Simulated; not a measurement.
Cl$_{2}$MoO$_{2}$, charge +2, triplet (typed; the unrestricted solution is spin-contaminated), geometry from GFN2-xTB of the parent state (such geometries of metal compounds can be far from the true shape) (the multiplicity is a formal guess) (core potentials on Mo); CAM-B3LYP/def2-SVP.

The program was given this input:
Input:
```yaml
crystal:
  periodic: [false, false, false]
  atoms:
    - {symbol: Mo, position_ang: [0.28291459, -0.05232677, 0.09346190]}
    - {symbol: O, position_ang: [1.48040807, -0.59010544, -0.90696182]}
    - {symbol: O, position_ang: [0.77601742, 0.17276583, 1.65238045]}
    - {symbol: Cl, position_ang: [-0.45390895, 1.80444866, -0.66278406]}
    - {symbol: Cl, position_ang: [-1.30690381, -1.47877563, 0.08109295]}
basis:
  gaussian:
    orbitals: def2-SVP
hamiltonian:
  xc: cam_b3lyp
total_charge: 2
magnetization: {spin_polarized: true, initial_magnetization: 2}
```

It wrote (shortened):

```
Functional definition: CAM-B3LYP
903 factors; integrals over basis functions are off by at most 7.1e-4 eV
251 factors; integrals over basis functions are off by at most 6.9e-6 eV
mean field evaluation 1: about -30919.9385 eV, gradient 9.0e1 eV
mean field evaluation 2: about -30608.6478 eV, gradient 2.4e2 eV
mean field evaluation 4: about -30950.3745 eV, gradient 3.4e1 eV
mean field evaluation 8: about -30956.2789 eV, gradient 3.6e-1 eV
mean field evaluation 16: about -30956.4193 eV, gradient 3.4e-2 eV
mean field evaluation 32: about -30956.4193 eV, gradient 9.3e-5 eV
mean field -30956.41932469 eV, -1137.6274271677 hartree, gradient 9.0e-6 eV, S^2 2.119126; 3 other end points of the search recorded, 0 dependent functions left out
reference -30956.41945567 eV, -1137.6274319810 hartree; 32, 30 occupied and 63, 65 virtual orbitals, 903 factors
Total energy: -30956.41945567 eV, -1137.6274319810 hartree
```
